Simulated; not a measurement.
The numbers below are computed, except where a source is named.
Neutral boron, 5 electrons, occupied as [He] 2s2 2p1. Code: a radial shooting solver on a logarithmic mesh with Libxc functionals. Model: Dirac Kohn-Sham, LDA (Slater exchange, Perdew-Wang correlation), spin-unpolarised, spherical densities, finite nucleus; open shells are shared between the two j in proportion to 2j + 1; Fermi nuclear charge, rms radius 2.406 fm.

Normalised radial functions P(r) = r R(r) (large component), r in bohr:

r          2s1/2   2p3/2
0.02497   0.1001  0.0020
0.03252   0.1254  0.0034
0.042     0.1543  0.0056
0.05469   0.1881  0.0091
0.07122   0.2246  0.0149
0.09199   0.2597  0.0237
0.1198    0.2905  0.0376
0.156     0.3081  0.0589
0.2015    0.3022  0.0890
0.2624    0.2605  0.1329
0.3416    0.1709  0.1925
0.4413    0.0326  0.2663
0.5746   -0.1573  0.3563
0.7423   -0.3657  0.4503
0.9665   -0.5660  0.5411
1.259    -0.7005  0.6060
1.626    -0.7270  0.6241
2.117    -0.6382  0.5840
2.756    -0.4668  0.4880
3.561    -0.2826  0.3607
4.636    -0.1317  0.2248
6.037    -0.0451  0.1143
7.799    -0.0111  0.0467
10.15    -0.0016  0.0136
13.12    -0.0001  0.0029
17.08    0.0000  0.0004
22.24    0.0000  0.0000
28.73    0.0000  0.0000
37.41    0.0000  0.0000

2s1/2: eigenvalue -9.384 eV, 1 radial node at r = 0.464 bohr, <r> = 1.97 bohr, 90 % of the charge inside 3.15 bohr. 2p3/2: eigenvalue -3.714 eV, 0 radial nodes, <r> = 2.29 bohr, 90 % of the charge inside 3.95 bohr.

Cost: the calculation behind this took 0.05 s (wall time) on one thread (processor not recorded).
